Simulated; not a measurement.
Values are calculated unless marked as measured or tabulated.
Species: Fr2+. Configuration: [Xe] 4f14 5d10 6s1 6p6 (not the ground configuration). Level of theory: Dirac Kohn-Sham, relativistic LDA (MacDonald-Vosko exchange, VWN5 correlation), spin-unpolarised, spherical densities, finite nucleus; Fermi nuclear charge, rms radius 5.6951 fm (a radial shooting solver on a logarithmic mesh with Libxc functionals).

Normalised radial functions P(r) = r R(r) (large component), r in bohr:

```
   r/bohr * 5p1/2, o 5p3/2, + 5d3/2 (the largest magnitude, 1.26, reaches the edge; | marks zero, & curves that meet)
 0.001645                             &*
 0.002211                             &*
 0.002973                             &*
  0.00403                             +o*
 0.005418                             +o*
 0.007284                             + o*
 0.009872                             +  o*
  0.01327                             +   o *
  0.01784                             |+   o *
  0.02418                             | +    o*
  0.03251                             |  +    &
  0.04371                             |    & o
  0.05924                            *|  o   +
  0.07965                      *  o   |        +
   0.1071                  *o         |       +
   0.1451                    o *      |   +
   0.1951                        +    |o    *
   0.2623                 +           |            o  *
   0.3556                  +          |         *  o
    0.478                  *       o  | +
   0.6427  *    o                     |                +
    0.871  o*                         |                       +
    1.171            o  *             |                   +
    1.574                      o *    |          +
    2.134                            &|   +
    2.869                             &+
    3.857                             &
    5.227                             &
    7.028                             &
```

5p1/2: eigenvalue -187.11 eV, 3 radial nodes at r = 0.0578, 0.171, 0.414 bohr, <r> = 0.790 bohr, 90 % of the charge inside 1.13 bohr. 5p3/2: eigenvalue -151.40 eV, 3 radial nodes at r = 0.0671, 0.190, 0.455 bohr, <r> = 0.872 bohr, 90 % of the charge inside 1.25 bohr. 5d3/2: eigenvalue -78.124 eV, 2 radial nodes at r = 0.166, 0.464 bohr, <r> = 1.01 bohr, 90 % of the charge inside 1.49 bohr.

Timing: the calculation behind this took 0.22 s of wall time on one thread (processor not recorded).
